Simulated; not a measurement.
Reaction (ligand exchange at a Zn–C bond): `[CH3][Zn][CH2]S` + H₂Te → `[CH3][Zn][TeH]` + CH₃SH

Gas-phase electronic energies from the program, PBE0-D4/def2-TZVP geometries. CCSD(T)/CBS is the MP2 limit (def2-TZVPP, def2-QZVPP) plus CCSD(T) − MP2 in def2-TZVPP, frozen cores. This one scheme is used for every species. DFT in def2-TZVPP. B3LYP here is the variant with VWN-RPA as its local correlation; programs differ in this. Elements past krypton have def2 core potentials. For Te outer-core shells are correlated without core-valence functions, which leaves a few kJ/mol of doubt a bond. Scalar relativity is left out up to krypton. One conformer a species, not always the lowest.

CCSD(T)/CBS gives -1.53 eV.

**Question.** Another level gave -1.50 eV. Which?
A. PBE/def2-TZVPP
B. HF/def2-TZVPP
C. PBE0/def2-TZVPP
D. B3LYP-D4/def2-TZVPP

**Answer.** D. B3LYP-D4 -1.50, PBE0 -1.54, PBE -1.45, HF/def2-TZVPP -1.79 eV.

Largest T1 diagnostic among the species: 0.013.

From PBE to PBE0 (25 % exact exchange), in def2-TZVPP and without D4, ΔE moves by −0.09 eV. In def2-TZVPP, CCSD(T) changes the Hartree–Fock value by +0.35 eV (the triples alone add +0.04 eV) and MP2 by +0.31 eV.

Wall-clock times of runs on species here (3 to 6 atoms): CCSD(T)/def2-TZVPP single point (2 runs), 0.75 to 1.4 s each; CCSD(T)/def2-QZVPP single point (2 runs), 3 to 14 s each. They ran on 2 to 4 threads of Intel Xeon 6975P-C (where recorded). Some hosts were shared, and the program was a development build.
